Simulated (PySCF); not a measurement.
PySCF input (TPSS/def2-TZVPD):

```python
from pyscf import gto, scf, dft

mol = gto.M(
    atom='''
    Ca   -0.21082395    0.26719848    0.34195618
    F     0.02685121    1.03586140   -1.54920287
    F     0.44164646   -1.62963580    0.78930026
    ''',
    basis='def2-tzvpd',
    charge=-1,
    spin=1,
    verbose=4,
)

mf = dft.UKS(mol, xc='tpss').density_fit(auxbasis='def2-universal-jkfit')
mf.grids.level = 3
mf.conv_tol = 1e-9
mf.max_cycle = 100
mf.max_memory = 1500
mf.kernel()
if not mf.converged:
    mf = mf.newton()
    mf.kernel(mf.make_rdm1())
for _ in range(2):
    mo, _, stable, _ = mf.stability(return_status=True)
    if stable:
        break
    mf.kernel(mf.make_rdm1(mo, mf.mo_occ))
mf.analyze()
```

Output:

```
PySCF version 2.14.0

[INPUT] verbose = 4
[INPUT] num. atoms = 3
[INPUT] num. electrons = 39
[INPUT] charge = -1
[INPUT] spin (= nelec alpha-beta = 2S) = 1
[INPUT] symmetry False subgroup None
[INPUT] Mole.unit = angstrom
[INPUT] Symbol           X                Y                Z      unit          X                Y                Z       unit  Magmom
[INPUT]  1 Ca    -0.210823950000   0.267198480000   0.341956180000 AA   -0.398399525999   0.504931948100   0.646203526802 Bohr   0.0
[INPUT]  2 F      0.026851210000   1.035861400000  -1.549202870000 AA    0.050741433013   1.957494349009  -2.927569135690 Bohr   0.0
[INPUT]  3 F      0.441646460000  -1.629635800000   0.789300260000 AA    0.834590853284  -3.079565344786   1.491561321448 Bohr   0.0

nuclear repulsion = 104.700157153909
number of shells = 42
number of NR pGTOs = 183
number of NR cGTOs = 116
basis = def2-tzvpd
ecp = {}

******** <class 'pyscf.df.df_jk.DFUKS'> ********
method = DFUKS
initial guess = minao
damping factor = 0
level_shift factor = 0
DIIS = <class 'pyscf.scf.diis.CDIIS'>
diis_start_cycle = 1
diis_space = 8
diis_damp = 0
SCF conv_tol = 1e-09
SCF conv_tol_grad = None
SCF max_cycles = 100
direct_scf = False
number electrons alpha = 20  beta = 19
XC library pyscf.dft.libxc version 7.1.2
    S. Lehtola, C. Steigemann, M. J. T. Oliveira, and M. A. L. Marques,  SoftwareX 7, 1–5 (2018)
XC functionals = tpss
    J. Tao, J. P. Perdew, V. N. Staroverov, and G. E. Scuseria,  Phys. Rev. Lett. 91, 146401 (2003)
    J. P. Perdew, J. Tao, V. N. Staroverov, and G. E. Scuseria,  J. Chem. Phys. 120, 6898 (2004)
    J. Tao, J. P. Perdew, V. N. Staroverov, and G. E. Scuseria,  Phys. Rev. Lett. 91, 146401 (2003)
    J. P. Perdew, J. Tao, V. N. Staroverov, and G. E. Scuseria,  J. Chem. Phys. 120, 6898 (2004)
radial grids:
    Treutler-Ahlrichs [JCP 102, 346 (1995); DOI:10.1063/1.469408] (M4) radial grids

becke partition: Becke, JCP 88, 2547 (1988); DOI:10.1063/1.454033
pruning grids: <function nwchem_prune>
grids dens level: 3
symmetrized grids: False
atomic radii adjust function: <function treutler_atomic_radii_adjust>
small_rho_cutoff = 0
Set gradient conv threshold to 3.16228e-05
tot grids = 48952
init E= -877.278398796958
  alpha nocc = 20  HOMO = -0.117925803777887  LUMO = -0.0568281126515029
  beta  nocc = 19  HOMO = -0.480742495101132  LUMO = -0.117925803777894

WARN: HOMO -0.117925803777887 >= LUMO -0.117925803777894

cycle= 1 E= -877.321441190007  delta_E= -0.043  |g|= 0.814  |ddm|= 1.13
[...]
WARN: HOMO 0.0417056928294693 >= LUMO 0.0382599400629982

Extra cycle  E= -877.580409661376  delta_E= -1.14e-13  |g|= 1.2e-06  |ddm|= 9.84e-06
converged SCF energy = -877.580409661376  <S^2> = 0.75002106  2S+1 = 2.0000211
uhf_internal: lowest eigs of H = [0.11141221 0.12973263 0.13471668]
<class 'pyscf.df.df_jk.DFUKS'> wavefunction is stable in the internal stability analysis
**** SCF Summaries ****
Total Energy =                        -877.580409661376052
Nuclear Repulsion Energy =             104.700157153909146
One-electron Energy =                -1425.357977554816898
Two-electron Energy =                  443.077410739531729
Two-electron Coulomb Energy =          500.438951035063155
DFT Exchange-Correlation Energy =      -57.361540295531420
HOMO-LUMO gap [eV] =                    -0.093763708657931
**** MO energy ****
                             alpha | beta                alpha | beta
MO #1   energy= -144.512434393272  | -144.512122151025  occ= 1 | 1
MO #2   energy= -24.1354000109821  | -24.1352658941726  occ= 1 | 1
MO #3   energy= -24.1353939533473  | -24.1352600756762  occ= 1 | 1
MO #4   energy= -14.9213423913884  | -14.9209547868836  occ= 1 | 1
MO #5   energy= -12.071481680875   | -12.0711768619451  occ= 1 | 1
MO #6   energy= -12.0705565929572  | -12.0700190717266  occ= 1 | 1
MO #7   energy= -12.068697372945   | -12.0683139075319  occ= 1 | 1
MO #8   energy= -1.49386143286485  | -1.49200462357079  occ= 1 | 1
MO #9   energy= -0.848696940055743 | -0.847650098959299 occ= 1 | 1
MO #10  energy= -0.831249477502787 | -0.830212484060897 occ= 1 | 1
MO #11  energy= -0.803556938668225 | -0.801848131013514 occ= 1 | 1
MO #12  energy= -0.773871730974903 | -0.772606410709537 occ= 1 | 1
MO #13  energy= -0.748804939421224 | -0.747230399742889 occ= 1 | 1
MO #14  energy= -0.126211344508596 | -0.125761044359384 occ= 1 | 1
MO #15  energy= -0.118243360586211 | -0.117795193943777 occ= 1 | 1
MO #16  energy= -0.113553630806752 | -0.113278681495599 occ= 1 | 1
MO #17  energy= -0.111943733085761 | -0.11168332426033  occ= 1 | 1
MO #18  energy= -0.111037268382829 | -0.110779683432414 occ= 1 | 1
MO #19  energy= -0.105431931968889 | -0.105039487349358 occ= 1 | 1
MO #20  energy= 0.0417056928294693 | 0.0382599400629982 occ= 1 | 0
MO #21  energy= 0.0887036522491744 | 0.0898582259290599 occ= 0 | 0
MO #22  energy= 0.113960772493518  | 0.112478692853938  occ= 0 | 0
MO #23  energy= 0.114888743869028  | 0.113215921649746  occ= 0 | 0
MO #24  energy= 0.159814608113247  | 0.15950561018095   occ= 0 | 0
MO #25  energy= 0.163612904072537  | 0.163859077306224  occ= 0 | 0
MO #26  energy= 0.169862794994614  | 0.177372874982043  occ= 0 | 0
MO #27  energy= 0.182958607108789  | 0.177570965036027  occ= 0 | 0
MO #28  energy= 0.191303826281277  | 0.188999628179414  occ= 0 | 0
MO #29  energy= 0.223784187494521  | 0.225987670514545  occ= 0 | 0
MO #30  energy= 0.237566148620317  | 0.24014838161741   occ= 0 | 0
MO #31  energy= 0.243345357336036  | 0.25002755203924   occ= 0 | 0
MO #32  energy= 0.250670621013242  | 0.253658223995281  occ= 0 | 0
MO #33  energy= 0.254425868531801  | 0.253695845275227  occ= 0 | 0
MO #34  energy= 0.266652393705268  | 0.266589984529236  occ= 0 | 0
MO #35  energy= 0.27576772530783   | 0.272510580463986  occ= 0 | 0
MO #36  energy= 0.291368337219109  | 0.285848176549077  occ= 0 | 0
MO #37  energy= 0.307311310197622  | 0.300776337609818  occ= 0 | 0
MO #38  energy= 0.337004806565467  | 0.328054258939782  occ= 0 | 0
MO #39  energy= 0.339004776143373  | 0.334271224009584  occ= 0 | 0
MO #40  energy= 0.352049218912794  | 0.337437965970931  occ= 0 | 0
MO #41  energy= 0.361703851957301  | 0.350253613724091  occ= 0 | 0
MO #42  energy= 0.367485203125853  | 0.35266371230412   occ= 0 | 0
MO #43  energy= 0.408024996562151  | 0.379137378584168  occ= 0 | 0
MO #44  energy= 0.485054698514485  | 0.481822776488527  occ= 0 | 0
MO #45  energy= 0.489737388754963  | 0.487071898389127  occ= 0 | 0
MO #46  energy= 0.65156427329344   | 0.647607648804665  occ= 0 | 0
MO #47  energy= 0.661329644991135  | 0.659190670486095  occ= 0 | 0
MO #48  energy= 0.673719820284455  | 0.672651702326217  occ= 0 | 0
MO #49  energy= 0.682306118950258  | 0.678890104759713  occ= 0 | 0
MO #50  energy= 0.753807990873553  | 0.753601491515131  occ= 0 | 0
MO #51  energy= 0.764899345592375  | 0.762629253881522  occ= 0 | 0
MO #52  energy= 0.771513751437236  | 0.771406625736799  occ= 0 | 0
MO #53  energy= 0.788956249747614  | 0.787020335547958  occ= 0 | 0
MO #54  energy= 0.80106165694372   | 0.800844584739874  occ= 0 | 0
MO #55  energy= 0.845267468257593  | 0.844546995256026  occ= 0 | 0
MO #56  energy= 0.878320025724585  | 0.879014572773265  occ= 0 | 0
MO #57  energy= 0.893231551743152  | 0.894200831979349  occ= 0 | 0
MO #58  energy= 0.895339468317377  | 0.896726933064816  occ= 0 | 0
MO #59  energy= 0.956156466941809  | 0.954255211517767  occ= 0 | 0
MO #60  energy= 1.00248749165331   | 1.00004260098913   occ= 0 | 0
MO #61  energy= 1.03227393920727   | 1.0240949906096    occ= 0 | 0
MO #62  energy= 1.09118721690768   | 1.08961866090554   occ= 0 | 0
MO #63  energy= 1.17678514525082   | 1.1750321413083    occ= 0 | 0
MO #64  energy= 1.23981540504849   | 1.23833137900898   occ= 0 | 0
MO #65  energy= 1.24682988517949   | 1.24564300849758   occ= 0 | 0
MO #66  energy= 1.4688150205457    | 1.46902721781465   occ= 0 | 0
MO #67  energy= 1.54030965234105   | 1.53842121989766   occ= 0 | 0
MO #68  energy= 1.54879073115044   | 1.54777052968311   occ= 0 | 0
MO #69  energy= 1.61539811863902   | 1.61547791648595   occ= 0 | 0
MO #70  energy= 1.69108977102049   | 1.69211512496795   occ= 0 | 0
MO #71  energy= 1.80327723533826   | 1.80304654669498   occ= 0 | 0
MO #72  energy= 1.97508993290666   | 1.97447499972068   occ= 0 | 0
MO #73  energy= 2.42688447143929   | 2.42636256062027   occ= 0 | 0
MO #74  energy= 2.43050004113162   | 2.43003925902457   occ= 0 | 0
MO #75  energy= 2.43788350245499   | 2.43763862698962   occ= 0 | 0
MO #76  energy= 2.44531628454946   | 2.44457738178587   occ= 0 | 0
MO #77  energy= 2.48249917261959   | 2.48249474774675   occ= 0 | 0
MO #78  energy= 2.48361845702793   | 2.48317065710974   occ= 0 | 0
MO #79  energy= 2.48916897056649   | 2.4888722304712    occ= 0 | 0
MO #80  energy= 2.50623974288042   | 2.50608900439428   occ= 0 | 0
MO #81  energy= 2.57103922492897   | 2.57080488084419   occ= 0 | 0
MO #82  energy= 2.69788523075075   | 2.69822162710921   occ= 0 | 0
MO #83  energy= 3.47016863604762   | 3.47036671075027   occ= 0 | 0
MO #84  energy= 3.4893367418411    | 3.48955066997601   occ= 0 | 0
MO #85  energy= 3.4945149157758    | 3.49490167480653   occ= 0 | 0
MO #86  energy= 3.52847010188551   | 3.52823325152368   occ= 0 | 0
MO #87  energy= 3.68287542013361   | 3.68297197564919   occ= 0 | 0
MO #88  energy= 3.74384458084442   | 3.74350741548956   occ= 0 | 0
MO #89  energy= 4.2160601230939    | 4.21605160573498   occ= 0 | 0
MO #90  energy= 4.22062330232209   | 4.22066836292548   occ= 0 | 0
MO #91  energy= 7.11379531447834   | 7.11398794703808   occ= 0 | 0
MO #92  energy= 7.11425207645357   | 7.11443163545086   occ= 0 | 0
MO #93  energy= 7.1144906844559    | 7.11469235556942   occ= 0 | 0
MO #94  energy= 7.11562989134867   | 7.11582297959453   occ= 0 | 0
MO #95  energy= 7.1161958172278    | 7.1164325464997    occ= 0 | 0
MO #96  energy= 7.12024505198559   | 7.12042707625633   occ= 0 | 0
MO #97  energy= 7.1222281092524    | 7.12235150060271   occ= 0 | 0
MO #98  energy= 7.12240951535258   | 7.12253886700967   occ= 0 | 0
MO #99  energy= 7.12246051570841   | 7.12258521362386   occ= 0 | 0
MO #100 energy= 7.12257517072063   | 7.12270531500801   occ= 0 | 0
MO #101 energy= 7.1268672675739    | 7.12709126507332   occ= 0 | 0
MO #102 energy= 7.13473024744432   | 7.13496116404458   occ= 0 | 0
MO #103 energy= 7.17504650242763   | 7.17526988439547   occ= 0 | 0
MO #104 energy= 7.21594741727628   | 7.21620105409604   occ= 0 | 0
```
